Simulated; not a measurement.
`CO[SiH2]CS` + SiH₄ → `[SiH3][SiH2]CS` + CH₃OH  (formal exchange of groups at the Si–O bond)

Program: an electronic-structure code. Geometries: PBE0-D4/def2-TZVP. ΔE: electronic, gas phase. CBS: MP2 limit from def2 TZ/QZ plus the TZ coupled-cluster correction, frozen cores. This one scheme is used for every species. Functionals use def2-TZVPP. Each species was taken in one conformer, which may not be the lowest.

CCSD(T)/CBS gives +1.01 eV.

Q: Another level gave +0.78 eV. Which?
A. CCSD(T)/def2-TZVPP
B. MP2/def2-TZVPP
C. PBE/def2-TZVPP
D. r2SCAN-D4/def2-TZVPP

A: C. PBE 0.78, r2SCAN-D4 0.98, MP2/def2-TZVPP 1.10, CCSD(T)/def2-TZVPP 1.03 eV.

Largest T1 diagnostic among the species: 0.012.

From PBE to PBE0 (25 % exact exchange), in def2-TZVPP and without D4, ΔE moves by +0.06 eV. In def2-TZVPP, CCSD(T) changes the Hartree–Fock value by −0.20 eV (the triples alone add −0.02 eV) and MP2 changes it by −0.13 eV.

CCSD(T)/CBS has its own doubt, a few kJ/mol and more with outer-core shells, so smaller differences from it don't rank the levels.

Wall times of runs on species here (5 to 13 atoms): PBE0-D4/def2-TZVPP single point (4 runs), 0.45 to 3.9 s each; CCSD(T)/def2-TZVPP single point (4 runs), 1 s to 4 min each. They ran on 2 to 4 threads of Intel Xeon Platinum 8581C (where recorded). Some hosts were shared, and the program was a development build.
